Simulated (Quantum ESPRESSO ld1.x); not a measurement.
The run below uses ld1.x (Quantum ESPRESSO 7.5).

```
 &input
    atom='Pa',
    iswitch=1,
    rel=1,
    lsd=1,
    dft='SLA-VWN',
    config='[Kr] 4d9 5s0 5p0',
    verbosity='high',
    prefix='ld1',
    max_out_wfc=37,
    file_charge='ld1.rho',
 /
```

It prints:

```
     Program LD1 v.7.5 starts

     --------------------------- All-electron run ----------------------------

     scalar relativistic calculation

     atomic number is 91.00
     dft =SLA-VWN   lsd =1 sic =0 latt =0  beta=0.20 tr2=1.0E-14
     Exchange-correlation= SLA-VWN
                           (   1   2   0   0   0   0   0)
     mesh =2141 r(mesh) = 100.39782 a.u. xmin = -8.00 dx = 0.00800
     1 Ry =  13.60569312 eV, c = 137.03599908

     n l     nl                  e(Ry)          e(Ha)          e(eV)
     1 0     1S 1( 1.00)   -8459.915894384   -4229.957947192-115103.0195053
     2 0     2S 1( 1.00)   -1702.992189445    -851.496094723 -23170.3891204
     2 1     2P 1( 3.00)   -1445.823975656    -722.911987828 -19671.4373226
     3 0     3S 1( 1.00)    -543.434259742    -271.717129871  -7393.7997706
     3 1     3P 1( 3.00)    -471.557236560    -235.778618280  -6415.8630506
     4 0     4S 1( 1.00)    -237.211775333    -118.605887667  -3227.4306203
     4 1     4P 1( 3.00)    -211.521514358    -105.760757179  -2877.8968133
     3 2     3D 1( 5.00)    -409.296773161    -204.648386580  -5568.7662919
     4 2     4D 1( 5.00)    -187.052634435     -93.526317217  -2544.9807420
     5 0     5S 1( 0.00)    -131.244155589     -65.622077795  -1785.6677051
     5 1     5P 1( 0.00)    -120.000823457     -60.000411728  -1632.6943785
     1 0     1S 2( 1.00)   -8459.911113758   -4229.955556879-115102.9544616
     2 0     2S 2( 1.00)   -1702.893298541    -851.446649271 -23169.0436412
     2 1     2P 2( 3.00)   -1445.736985057    -722.868492529 -19670.2537553
     3 0     3S 2( 1.00)    -543.368323569    -271.684161784  -7392.9026632
     3 1     3P 2( 3.00)    -471.486820058    -235.743410029  -6414.9049852
     4 0     4S 2( 1.00)    -237.008508335    -118.504254168  -3224.6650319
     4 1     4P 2( 3.00)    -211.322860046    -105.661430023  -2875.1939837
     3 2     3D 2( 5.00)    -409.206421276    -204.603210638  -5567.5369918
     4 2     4D 2( 4.00)    -186.852525787     -93.426262894  -2542.2581251
     5 0     5S 2( 0.00)    -131.147008105     -65.573504052  -1784.3459463
     5 1     5P 2( 0.00)    -119.913508965     -59.956754482  -1631.5064043

     final scf error:  9.7E-15 reached in  30 iterations

     Etot =  -51606.732214 Ry,  -25803.366107 Ha, -702145.361589 eV
     Total magnetization:    1.00 Bohr mag.

     Ekin =   60943.843043 Ry,   30471.921521 Ha,  829183.226173 eV
     Encl = -123239.577577 Ry,  -61619.788789 Ha,-1676759.873122 eV
     Eh   =   11409.755706 Ry,    5704.877853 Ha,  155237.634745 eV
     Exc  =    -720.753386 Ry,    -360.376693 Ha,   -9806.349385 eV

     normalization and overlap integrals

     s(1S/1S) =  1.000000  <r> =   0.0139  <r2> =    0.0003  r(max) =   0.0083
     s(1S/2S) = -0.052711
     s(1S/3S) = -0.023208
     s(1S/4S) = -0.012660
     s(1S/5S) = -0.007986
     s(2S/2S) =  1.000000  <r> =   0.0582  <r2> =    0.0040  r(max) =   0.0491
     s(2S/3S) = -0.015254
     s(2S/4S) = -0.007890
     s(2S/5S) = -0.004898
     s(2P/2P) =  1.000000  <r> =   0.0541  <r2> =    0.0036  r(max) =   0.0418
     s(2P/3P) = -0.011549
     s(2P/4P) = -0.005809
     s(2P/5P) = -0.003616
     s(3S/3S) =  1.000000  <r> =   0.1493  <r2> =    0.0255  r(max) =   0.1388
     s(3S/4S) = -0.005885
     s(3S/5S) = -0.003461
     s(3P/3P) =  1.000000  <r> =   0.1529  <r2> =    0.0271  r(max) =   0.1410
     s(3P/4P) = -0.004954
     s(3P/5P) = -0.002908
     s(4S/4S) =  1.000000  <r> =   0.3057  <r2> =    0.1052  r(max) =   0.2991
     s(4S/5S) = -0.002731
     s(4P/4P) =  1.000000  <r> =   0.3217  <r2> =    0.1172  r(max) =   0.3138
     s(4P/5P) = -0.002400
     s(3D/3D) =  1.000000  <r> =   0.1387  <r2> =    0.0224  r(max) =   0.1155
     s(3D/4D) = -0.003735
     s(4D/4D) =  1.000000  <r> =   0.3217  <r2> =    0.1184  r(max) =   0.3113
     s(5S/5S) =  1.000000  <r> =   0.5354  <r2> =    0.3201  r(max) =   0.5451
     s(5P/5P) =  1.000000  <r> =   0.5646  <r2> =    0.3573  r(max) =   0.5811
     s(1S/1S) =  1.000000  <r> =   0.0139  <r2> =    0.0003  r(max) =   0.0083
     s(1S/2S) = -0.052712
     s(1S/3S) = -0.023209
     s(1S/4S) = -0.012658
     s(1S/5S) = -0.007981
     s(2S/2S) =  1.000000  <r> =   0.0582  <r2> =    0.0040  r(max) =   0.0491
     s(2S/3S) = -0.015255
     s(2S/4S) = -0.007890
     s(2S/5S) = -0.004895
     s(2P/2P) =  1.000000  <r> =   0.0541  <r2> =    0.0036  r(max) =   0.0418
     s(2P/3P) = -0.011550
     s(2P/4P) = -0.005807
     s(2P/5P) = -0.003613
     s(3S/3S) =  1.000000  <r> =   0.1493  <r2> =    0.0255  r(max) =   0.1388
     s(3S/4S) = -0.005885
     s(3S/5S) = -0.003459
     s(3P/3P) =  1.000000  <r> =   0.1529  <r2> =    0.0271  r(max) =   0.1410
     s(3P/4P) = -0.004953
     s(3P/5P) = -0.002907
     s(4S/4S) =  1.000000  <r> =   0.3057  <r2> =    0.1052  r(max) =   0.2991
     s(4S/5S) = -0.002729
     s(4P/4P) =  1.000000  <r> =   0.3218  <r2> =    0.1172  r(max) =   0.3138
     s(4P/5P) = -0.002399
     s(3D/3D) =  1.000000  <r> =   0.1387  <r2> =    0.0224  r(max) =   0.1155
     s(3D/4D) = -0.003734
     s(4D/4D) =  1.000000  <r> =   0.3218  <r2> =    0.1185  r(max) =   0.3113
     s(5S/5S) =  1.000000  <r> =   0.5357  <r2> =    0.3205  r(max) =   0.5451
     s(5P/5P) =  1.000000  <r> =   0.5649  <r2> =    0.3577  r(max) =   0.5811

     ------------------------ End of All-electron run ------------------------
```

Run on one thread of a shared host, so times are rough (Intel(R) Xeon(R) Processor @ 2.60GHz): 0.8 s of CPU time, 0.83 s wall, 30 iterations on 2141 mesh points.
